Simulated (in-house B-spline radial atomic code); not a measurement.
Settings and results of a run for the francium ion Fr³⁺ (with a hole in an inner shell). Level of theory: Dirac-Kohn-Sham relativistic LDA, spherical fractional occupations, Fermi nucleus of rms radius 5.6951 fm; calculated with a radial B-spline atomic code at the basis-set limit.

Command:
```bash
python run_scf.py task.json out
```
Settings (nuclear radius in fm, mass in u):
```
Z                87
configuration    2s2 2p6 3s2 3p6 3d10 4s2 4p6 4d10 4f14 5s2 5p6 5d10 6s2 6p6
hamiltonian      dirac
method           lda_x_rel,vwn
spin_polarised   False
nucleus          fermi
rms_radius       5.6951
atomic_mass      223.01973
speed_of_light   137.035999084
```

Output (hartree, bohr):
```
 radial grid: 77 intervals, B-splines of order 8, outer radius 51.8919 bohr

 iter        energy (Eh)    residual
    1      -16747.752496    2.41e+00
    2      -16752.730233    6.26e-01
    3      -16759.687976    8.41e-02
    4      -16759.742632    3.26e-02
    5      -16759.747786    4.62e-03
    6      -16759.748219    1.13e-03
    7      -16759.748255    2.01e-04
    8      -16759.748256    5.19e-05
    9      -16759.748256    1.38e-06
   10      -16759.748256    3.21e-08

 total energy                    -16759.74826
 kinetic                           19098.1094
 electron-nucleus                 -44008.3031
 Hartree                            8491.0545
 exchange-correlation               -340.6090

 first-order corrections (not in the total)
   Gaunt                            11.6147
   retardation                      -1.1659
   frequency dependence             -0.0488
   self-energy                       6.4207
   Uehling                          -1.2036
   Wichmann-Kroll                    0.0599
   recoil                            0.0282

 orbital      occ     eigenvalue          <r>       <r^2>       <1/r>     <1/r^3>       r_max    small
 2s1/2      2.000      -707.7615    0.0605142  0.00440434     28.3368           -     0.05205  2.68e-02
 2p1/2      2.000      -690.2614    0.0488718  0.00301188     28.5327           -     0.03719  2.72e-02
 2p3/2      4.000      -575.8985    0.0584078  0.00415507     21.8155     30655.9      0.0455  2.35e-02
 3s1/2      2.000      -177.4873     0.156737   0.0282584     10.4088           -      0.1459  9.22e-03
 3p1/2      2.000      -167.4955     0.146596   0.0251572     10.3882           -      0.1344  9.25e-03
 3p3/2      4.000      -141.3867     0.163791    0.031176     8.61278     7494.62       0.151  8.15e-03
 3d3/2      4.000      -122.5323     0.141227   0.0234037     8.53952     1349.61      0.1161  8.08e-03
 3d5/2      6.000      -116.9437     0.146485    0.025051     8.15361     1060.28      0.1207  7.79e-03
 4s1/2      2.000       -44.6421     0.341698    0.131942      4.4678           -      0.3248  3.30e-03
 4p1/2      2.000       -39.8390     0.338667    0.130667     4.38809           -      0.3192  3.23e-03
 4p3/2      4.000       -33.1407     0.373591    0.158566     3.77102     1938.81      0.3518  2.80e-03
 4d3/2      4.000       -24.6456     0.371306    0.159003     3.59775      324.84      0.3396  2.61e-03
 4d5/2      6.000       -23.3571     0.382253    0.168276     3.46171     248.619      0.3494  2.50e-03
 4f5/2      6.000       -12.0726     0.375796    0.166261     3.18257     59.9341      0.2994  2.16e-03
 4f7/2      8.000       -11.7458     0.381351    0.171075     3.13122     56.3237      0.3037  2.11e-03
 5s1/2      2.000       -10.2083     0.722318    0.583563     1.95969           -       0.682  1.02e-03
 5p1/2      2.000        -8.3287      0.75118    0.634033     1.85988           -      0.7007  9.41e-04
 5p3/2      4.000        -6.8131     0.829353    0.772474     1.63254      436.62      0.7713  7.97e-04
 5d3/2      4.000        -3.8930     0.943575     1.01267     1.40596     58.5003      0.8437  6.15e-04
 5d5/2      6.000        -3.6651     0.973041     1.07692     1.35597     44.1451      0.8684  5.82e-04
 6s1/2      2.000        -2.2479       1.6066     2.87836    0.822617           -       1.476  2.42e-04
 6p1/2      2.000        -1.7067      1.78237     3.55644    0.733779           -       1.609  1.96e-04
 6p3/2      4.000        -1.4544      1.98435     4.40268    0.647887     71.5122       1.792  1.60e-04
```

Time taken, with all properties: 1.1 s on 1 thread of Arm Neoverse V2, on a shared host.

For the Dirac Hamiltonian the kinetic term is c α·p + (β - 1)c².
